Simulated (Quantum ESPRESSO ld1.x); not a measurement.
The numbers below are computed, except where a source is named.
Species: Ac III. Configuration: [Rn] 7s1.

Level of theory: scalar-relativistic Kohn-Sham, LDA (Slater exchange, Perdew-Wang correlation), spin-polarised, spherical densities, point nucleus; open shells are filled with parallel spins first (ld1.x of Quantum ESPRESSO 7.5).

Energy parts (hartree):
| part | energy |
|---|---|
| total | -25690.177 |
| kinetic | 29842.636 |
| electron-nucleus | -64690.399 |
| Hartree | 9589.009 |
| exchange-correlation | -431.423 |

Orbitals (lengths in bohr, moments of r in powers of bohr; <r^-3> diverges for s and p1/2; r(90%) holds 90 % of the orbital's charge):
orbital  occ.  eigenvalue (hartree)  <r^-3>      <r^2>  r(90%)       <r^4>
1s up       1            -3934.3213       -  0.0002870  0.0264   2.330e-07
1s down     1            -3934.3209       -  0.0002870  0.0264   2.330e-07
2s up       1             -726.7802       -   0.004308  0.0939  0.00003244
2s down     1             -726.7800       -   0.004308  0.0939  0.00003244
2p up       3             -610.3479   41300   0.003793  0.0910  0.00002867
2p down     3             -610.3477   41300   0.003793  0.0910  0.00002867
3s up       1             -181.6172       -    0.02762   0.228    0.001150
3s down     1             -181.6170       -    0.02762   0.228    0.001150
3p up       3             -149.0308    9887    0.02928   0.238    0.001341
3p down     3             -149.0305    9887    0.02928   0.238    0.001341
3d up       5             -119.3424    1131    0.02432   0.223    0.001032
3d down     5             -119.3422    1131    0.02432   0.223    0.001032
4s up       1              -45.4894       -     0.1288   0.483     0.02376
4s down     1              -45.4891       -     0.1288   0.483     0.02376
4p up       3              -34.8343    2553     0.1494   0.524     0.03264
4p down     3              -34.8339    2553     0.1494   0.524     0.03264
4d up       5              -23.6408   263.9     0.1641   0.559     0.04167
4d down     5              -23.6404   263.9     0.1641   0.559     0.04167
4f up       7              -11.5893   57.71     0.1688   0.590     0.05187
4f down     7              -11.5889   57.71     0.1688   0.590     0.05187
5s up       1              -10.1849       -     0.5690    1.01      0.4560
5s down     1              -10.1842       -     0.5690    1.01      0.4559
5p up       3               -6.9592   575.7     0.7266    1.15      0.7589
5p down     3               -6.9582   575.8     0.7265    1.15      0.7586
5d up       5               -3.4700   46.80      1.050    1.40       1.686
5d down     5               -3.4686   46.81      1.050    1.40       1.685
6s up       1               -2.0179       -      2.823    2.26       11.42
6s down     1               -2.0150       -      2.815    2.25       11.32
6p up       3               -1.2526   92.49      4.251    2.80       26.64
6p down     3               -1.2467   93.45      4.203    2.78       25.93
7s up       1               -0.5604       -      14.87    5.16       308.8
7s down     0               -0.5345       -      14.99    5.20       317.2

The highest occupied level is 7s up at -15.250 eV. Summed over all electrons, <r^2> = 67.53 bohr^2, which gives a Langevin (diamagnetic) susceptibility term of -53.5 x 10^-6 cm^3/mol.

The run behind this took 1.6 s on one thread (processor not recorded).
